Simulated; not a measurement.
Relaxation of [H7Si3]+ (intended: bonds 7 H–Si, 2 Si–Si; torsions set: Si1-Si2-Si3-H8 = -60 deg, H4-Si1-Si2-Si3 = 120 deg; pre-relaxed with PBE/def2-TZVP). Method: frozen-core MP2/def2-TZVP, restricted.

Input:
```yaml
crystal:
  periodic: [false, false, false]
  atoms:
    - { symbol: Si, position_ang: [2.093264, 0.310086, 0.268333] }
    - { symbol: Si, position_ang: [0.039235, -0.522513, -0.550444] }
    - { symbol: Si, position_ang: [-2.164585, 0.036215, 0.099983] }
    - { symbol: H, position_ang: [2.768786, -0.93161, 0.752067] }
    - { symbol: H, position_ang: [1.819463, 1.316448, 1.325872] }
    - { symbol: H, position_ang: [2.732014, 0.860465, -0.964771] }
    - { symbol: H, position_ang: [0.204393, -1.546127, -1.633282] }
    - { symbol: H, position_ang: [-2.155755, -0.254007, 1.565274] }
    - { symbol: H, position_ang: [-3.125638, -0.773784, -0.692032] }
    - { symbol: H, position_ang: [-2.210977, 1.504927, -0.171101] }
basis:
  gaussian: { orbitals: def2-TZVP }
correlation:
  method: mp2
scf:
  omitted_lower_state_checks: [cluster_reference, increment]
total_charge: 1
magnetization:
  spin_polarized: false
relax:
  f_tol: 0.004
  max_steps: 150
  escape_saddle: false
```

Output:

```
[...]
reference -23690.38261434 eV, -870.6055031588 hartree; 9, 9 occupied and 129, 129 virtual orbitals, 1113 factors
densities: 0.54 GiB planned
second order -8.77815566 eV of doubles, -0.00000000 eV of singles
the calculation of the forces begins
mean field evaluation 16: about -23690.3826 eV, gradient 3.0e-6 eV
relax step   1: F+E_penalty+E_count = -23699.16077000 eV  Δ(F+E_penalty+E_count) = +0.000e0 eV  max|allowed force component| = 4.140e-1 eV/Å  Δτ_max = 0.0000 Å  (56 SCF iters, accepted)
these checks for a lower state are left out or cut short: starts, cluster_reference, orbital_swaps, neighbouring_geometries, increment
integrals: 0.16 GiB planned
1113 factors; integrals over basis functions are off by at most 2.8e-4 eV
mean field: 0.54 GiB planned
mean field -23690.42542784 eV, -870.6070765260 hartree, gradient 1.0e-6 eV, S^2 0.000000; 0 other end points of the search recorded, 0 dependent functions left out
15 core orbitals not correlated
reference -23690.42542784 eV, -870.6070765260 hartree; 9, 9 occupied and 129, 129 virtual orbitals, 1113 factors
densities: 0.55 GiB planned
second order -8.76198664 eV of doubles, -0.00000000 eV of singles
the calculation of the forces begins
relax step   2: F+E_penalty+E_count = -23699.18741448 eV  Δ(F+E_penalty+E_count) = -2.664e-2 eV  max|allowed force component| = 9.393e-2 eV/Å  Δτ_max = 0.0299 Å  (59 SCF iters, accepted)
these checks for a lower state are left out or cut short: starts, cluster_reference, orbital_swaps, neighbouring_geometries, increment
integrals: 0.16 GiB planned
1113 factors; integrals over basis functions are off by at most 2.8e-4 eV
mean field: 0.54 GiB planned
mean field evaluation 32: about -23690.4275 eV, gradient 1.2e0 eV
mean field -23690.43409926 eV, -870.6073951947 hartree, gradient 1.0e-6 eV, S^2 0.000000; 0 other end points of the search recorded, 0 dependent functions left out
15 core orbitals not correlated
reference -23690.43409926 eV, -870.6073951947 hartree; 9, 9 occupied and 129, 129 virtual orbitals, 1113 factors
densities: 0.54 GiB planned
second order -8.75511571 eV of doubles, -0.00000000 eV of singles
the calculation of the forces begins
relax step   3: F+E_penalty+E_count = -23699.18921497 eV  Δ(F+E_penalty+E_count) = -1.800e-3 eV  max|allowed force component| = 4.725e-2 eV/Å  Δτ_max = 0.0283 Å  (58 SCF iters, accepted)
these checks for a lower state are left out or cut short: starts, cluster_reference, orbital_swaps, neighbouring_geometries, increment
integrals: 0.16 GiB planned
1113 factors; integrals over basis functions are off by at most 2.8e-4 eV
mean field: 0.54 GiB planned
mean field -23690.43419481 eV, -870.6073987064 hartree, gradient 1.0e-6 eV, S^2 0.000000; 0 other end points of the search recorded, 0 dependent functions left out
15 core orbitals not correlated
reference -23690.43419481 eV, -870.6073987064 hartree; 9, 9 occupied and 129, 129 virtual orbitals, 1113 factors
densities: 0.54 GiB planned
second order -8.75541433 eV of doubles, -0.00000000 eV of singles
the calculation of the forces begins
relax step   4: F+E_penalty+E_count = -23699.18960915 eV  Δ(F+E_penalty+E_count) = -3.942e-4 eV  max|allowed force component| = 6.554e-3 eV/Å  Δτ_max = 0.0091 Å  (57 SCF iters, accepted)
these checks for a lower state are left out or cut short: starts, cluster_reference, orbital_swaps, neighbouring_geometries, increment
integrals: 0.16 GiB planned
1113 factors; integrals over basis functions are off by at most 2.8e-4 eV
mean field: 0.54 GiB planned
mean field evaluation 64: about -23690.4342 eV, gradient 2.0e-5 eV
mean field -23690.43421740 eV, -870.6073995364 hartree, gradient 1.0e-6 eV, S^2 0.000000; 0 other end points of the search recorded, 0 dependent functions left out
15 core orbitals not correlated
reference -23690.43421740 eV, -870.6073995364 hartree; 9, 9 occupied and 129, 129 virtual orbitals, 1113 factors
densities: 0.54 GiB planned
second order -8.75546432 eV of doubles, -0.00000000 eV of singles
the calculation of the forces begins
relax step   5: F+E_penalty+E_count = -23699.18968172 eV  Δ(F+E_penalty+E_count) = -7.257e-5 eV  max|allowed force component| = 5.535e-3 eV/Å  Δτ_max = 0.0113 Å  (57 SCF iters, accepted)
these checks for a lower state are left out or cut short: starts, cluster_reference, orbital_swaps, neighbouring_geometries, increment
integrals: 0.16 GiB planned
1113 factors; integrals over basis functions are off by at most 2.8e-4 eV
mean field: 0.54 GiB planned
mean field -23690.43423036 eV, -870.6074000127 hartree, gradient 1.0e-6 eV, S^2 0.000000; 0 other end points of the search recorded, 0 dependent functions left out
15 core orbitals not correlated
reference -23690.43423036 eV, -870.6074000127 hartree; 9, 9 occupied and 129, 129 virtual orbitals, 1113 factors
densities: 0.55 GiB planned
second order -8.75547001 eV of doubles, -0.00000000 eV of singles
the calculation of the forces begins
relax step   6: F+E_penalty+E_count = -23699.18970037 eV  Δ(F+E_penalty+E_count) = -1.866e-5 eV  max|allowed force component| = 4.215e-3 eV/Å  Δτ_max = 0.0061 Å  (57 SCF iters, accepted)
these checks for a lower state are left out or cut short: starts, cluster_reference, orbital_swaps, neighbouring_geometries, increment
integrals: 0.16 GiB planned
1113 factors; integrals over basis functions are off by at most 2.8e-4 eV
mean field: 0.54 GiB planned
mean field -23690.43422616 eV, -870.6073998584 hartree, gradient 1.0e-6 eV, S^2 0.000000; 0 other end points of the search recorded, 0 dependent functions left out
15 core orbitals not correlated
reference -23690.43422616 eV, -870.6073998584 hartree; 9, 9 occupied and 129, 129 virtual orbitals, 1113 factors
densities: 0.55 GiB planned
second order -8.75547804 eV of doubles, -0.00000000 eV of singles
the calculation of the forces begins
relax step   7: F+E_penalty+E_count = -23699.18970420 eV  Δ(F+E_penalty+E_count) = -3.825e-6 eV  max|allowed force component| = 1.292e-3 eV/Å  Δτ_max = 0.0008 Å  (58 SCF iters, accepted)
these checks for a lower state are left out or cut short: cluster_reference, increment
integrals: 0.16 GiB planned
1113 factors; integrals over basis functions are off by at most 2.8e-4 eV
mean field: 0.54 GiB planned
mean field evaluation 96: about -23690.1682 eV, gradient 5.7e-3 eV
mean field -23690.43422616 eV, -870.6073998584 hartree, gradient 1.0e-6 eV, S^2 0.000000; 1 other end points of the search recorded, 0 dependent functions left out
15 core orbitals not correlated
reference -23690.43422616 eV, -870.6073998584 hartree; 9, 9 occupied and 129, 129 virtual orbitals, 1113 factors
densities: 0.55 GiB planned
second order -8.75547804 eV of doubles, -0.00000000 eV of singles
the calculation of the forces begins
Total energy: -23699.18970420 eV, -870.9291577416 hartree
Atom 0 at     2.106449     0.301532     0.261475 Å, force     0.000777    -0.000134    -0.000095 eV/Å
Atom 1 at     0.040568    -0.535680    -0.565168 Å, force    -0.001292    -0.000382    -0.000912 eV/Å
Atom 2 at    -2.163997     0.048441     0.112123 Å, force     0.000004    -0.001152    -0.000689 eV/Å
Atom 3 at     2.776599    -0.911280     0.762967 Å, force    -0.000690     0.000559    -0.000410 eV/Å
Atom 4 at     1.786516     1.288929     1.300796 Å, force     0.000298    -0.000006     0.000199 eV/Å
Atom 5 at     2.740261     0.869685    -0.941260 Å, force    -0.000687    -0.000509     0.000738 eV/Å
Atom 6 at     0.182991    -1.542658    -1.637763 Å, force     0.000773     0.000863     0.000595 eV/Å
Atom 7 at    -2.153316    -0.248926     1.555251 Å, force     0.000342     0.000716    -0.000402 eV/Å
Atom 8 at    -3.101908    -0.763244    -0.673805 Å, force     0.000148     0.000477     0.000856 eV/Å
Atom 9 at    -2.213963     1.493301    -0.174717 Å, force     0.000327    -0.000434     0.000119 eV/Å
Dipole moment:     0.003036    -0.132463    -0.138907 e Å
Checks for a lower state left out: cluster_reference, increment
```

Vibrations at the relaxed geometry, end of the output:

```
Atom 2 at    -2.163997     0.048441     0.112123 Å, force     0.000004    -0.001153    -0.000690 eV/Å
Atom 3 at     2.776599    -0.911280     0.762967 Å, force    -0.000690     0.000560    -0.000410 eV/Å
Atom 4 at     1.786516     1.288929     1.300796 Å, force     0.000299    -0.000005     0.000199 eV/Å
Atom 5 at     2.740261     0.869685    -0.941260 Å, force    -0.000687    -0.000509     0.000738 eV/Å
Atom 6 at     0.182991    -1.542658    -1.637763 Å, force     0.000773     0.000863     0.000596 eV/Å
Atom 7 at    -2.153316    -0.248926     1.555251 Å, force     0.000342     0.000717    -0.000402 eV/Å
Atom 8 at    -3.101908    -0.763244    -0.673805 Å, force     0.000148     0.000478     0.000857 eV/Å
Atom 9 at    -2.213963     1.493301    -0.174717 Å, force     0.000327    -0.000434     0.000120 eV/Å
Dipole moment:     0.003036    -0.132463    -0.138907 e Å
Vibrations: -50.84 35.30 93.62 296.92 330.37 418.95 449.15 457.18 573.73 594.70 748.86 865.63 883.45 939.24 941.86 949.34 953.90 2304.15 2305.07 2307.50 2329.53 2331.28 2356.37 2358.68 cm⁻¹, zero-point energy 1.600934 eV
Checks for a lower state left out: cluster_reference, increment
```

Outcome: the intended bonds are there; first-order saddle, 51i cm⁻¹. The symmetry of the start probably held the run here. Following the imaginary mode down leads 0.15 kcal/mol lower, to a minimum (same bonds; C2). Another start of this set ends 1.44 kcal/mol lower than that end (bonds 8 H–Si, 2 Si–Si; C1). Bonds are judged by distance (1.2 times the sum of covalent radii, 1.32 for bridging hydrogen, 1.5 where pieces are held stiffly; atoms across a flat four-ring of two O, N, S or halogen bridges, and doubly bridged s-block atoms, are not joined).
